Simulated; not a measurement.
Reactions of `CB([SiH3])BCl`.

Isolated molecules relaxed with PBE0-D4/def2-TZVP; ΔE leaves out vibrations. CBS: MP2 limit from def2 TZ/QZ plus the TZ coupled-cluster correction, frozen cores. This one scheme is used for every species. DFT in def2-TZVPP. For Se outer-core shells are correlated without core-valence functions, which leaves a few kJ/mol of doubt a bond. Scalar relativity is left out up to krypton. One conformer a species, not always the lowest.

| reaction | ωB97X-V (kJ/mol) | CCSD/CBS(def2) (kJ/mol) | ωB97M-V (kJ/mol) | MP2/CBS(def2) (kJ/mol) | CCSD(T)/CBS(def2) (kJ/mol) |
| --- | --- | --- | --- | --- | --- |
| `CB([SiH3])BCl` + `OC(F)[SiH3]` → `CB([SiH3])[SiH3]` + `OC(F)BCl` | -4 | -4 | -3 | -2 | -4 |
| `CB([SiH3])BCl` + CH₃SH → `CSBCl` + `CB[SiH3]` | -89 | -89 | -92 | -99 | -91 |
| `CB([SiH3])BCl` + `C[SeH]` → `C[Se]BCl` + `CB[SiH3]` | -79 | -84 | -81 | -94 | -86 |
| `CB([SiH3])BCl` + `[AlH3]` → `[AlH2][BH]Cl` + `CB[SiH3]` | 29 | 25 | 30 | 31 | 26 |
| `CB([SiH3])BCl` + `OC(F)(F)F` → `FC(F)(F)OBCl` + `CB[SiH3]` | -120 | -120 | -122 | -120 | -118 |
| `CB([SiH3])BCl` + HCl → `CB([SiH3])Cl` + `BCl` | -103 | -103 | -105 | -110 | -103 |
| `CB([SiH3])BCl` + `C[CH2][Al]([CH3])[OH]` → `CBB(C)[SiH3]` + `C[CH2][Al]([OH])[Cl]` | -85 | -87 | -85 | -85 | -84 |
| `CB([SiH3])BCl` + NH₃ → `CB(N)[SiH3]` + `BCl` | -143 | -143 | -147 | -147 | -142 |
| `CB([SiH3])BCl` + H₂Se → `ClB[SeH]` + `CB[SiH3]` | -74 | -78 | -76 | -87 | -79 |
| `CB([SiH3])BCl` + H₂S → `CB([SiH3])S` + `BCl` | -101 | -101 | -103 | -112 | -104 |

Largest T1 diagnostic: 0.014, for `CB([SiH3])S`.

Wall-clock times of runs on species here (2 to 15 atoms): PBE0-D4/def2-TZVPP single point (25 runs), 0.2 to 6.5 s each on 2 to 4 threads, plus one NVIDIA H100 GPU for one of the runs; PBE0-D4/def2-TZVP vibrational analysis (22 runs), 1.5 s to 7.9 min each on 2 to 4 threads, plus one NVIDIA H100 GPU for one of the runs. They ran on various AMD EPYC, Arm Neoverse and Intel Xeon processors (where recorded). Some hosts and some GPUs were shared with other jobs. The program was a development build.
